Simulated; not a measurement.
Input (RI-MP2/cc-pVTZ): A basis named .json is the Basis Set Exchange file of that set.

Input:
```yaml
crystal:
  periodic: [false, false, false]
  atoms:
    - {symbol: C, position_ang: [2.66286446, 0.34269876, 0.72994857]}
    - {symbol: C, position_ang: [1.36628032, 0.69048784, -0.00281628]}
    - {symbol: C, position_ang: [0.46717714, -0.51889101, -0.28901923]}
    - {symbol: C, position_ang: [-0.78240713, -0.16962723, -1.09025184]}
    - {symbol: C, position_ang: [-2.06617692, -0.04386702, -0.70109897]}
    - {symbol: C, position_ang: [-2.40085292, -0.30464569, 0.75783816]}
    - {symbol: H, position_ang: [3.27952668, 1.22680918, 0.92668646]}
    - {symbol: H, position_ang: [2.45003604, -0.13455089, 1.69152624]}
    - {symbol: H, position_ang: [3.26547690, -0.36025809, 0.14607334]}
    - {symbol: H, position_ang: [0.79128812, 1.41550858, 0.58146754]}
    - {symbol: H, position_ang: [1.60216700, 1.18838956, -0.95096172]}
    - {symbol: H, position_ang: [0.20361131, -0.98384751, 0.66693229]}
    - {symbol: H, position_ang: [1.07213245, -1.26328082, -0.83335581]}
    - {symbol: H, position_ang: [-0.52917917, 0.02859932, -2.14361712]}
    - {symbol: H, position_ang: [-1.58767510, -0.62698752, 1.45230286]}
    - {symbol: H, position_ang: [-2.83985862, 0.59938086, 1.20229952]}
    - {symbol: H, position_ang: [-3.18883547, -1.06669653, 0.83304373]}
basis:
  gaussian:
    orbitals: cc-pVTZ
    fitting: {mean_field: def2-universal-jkfit, correlation: cc-pVTZ-RIFIT.json}
total_charge: -1
magnetization: {spin_polarized: false}
correlation: {method: mp2, electrons: outside_noble_gas}
```

Output:

```
WARN dft: RAYON_NUM_THREADS=12 ignored (pool sized by the plan → 12); use --threads N
Functional definition: HF
integrals: 0.47 GiB planned
648 factors; integrals over basis functions are off by at most 9.5e-1 eV
0.72 GiB of device memory are held for the factors and their scratch space
mean field: 1.21 GiB planned
mean field evaluation 1: about -6351.6944 eV, gradient 3.5e1 eV
mean field evaluation 2: about -6355.2347 eV, gradient 1.4e1 eV
mean field evaluation 4: about -6355.9004 eV, gradient 1.3e0 eV
mean field evaluation 8: about -6355.9076 eV, gradient 1.3e-6 eV
mean field -6355.90761230 eV, -233.5752965630 hartree, gradient 1.3e-6 eV, S^2 0.000000; 0 other end points of the search recorded, 0 dependent functions left out
6 core orbitals not correlated
816 factors; their error is unknown
reference -6355.90761230 eV, -233.5752965630 hartree; 18, 18 occupied and 310, 310 virtual orbitals, 816 factors
second order -28.45870124 eV of doubles, -0.00000000 eV of singles
Total energy: -6384.36631353 eV, -234.6211345434 hartree
```
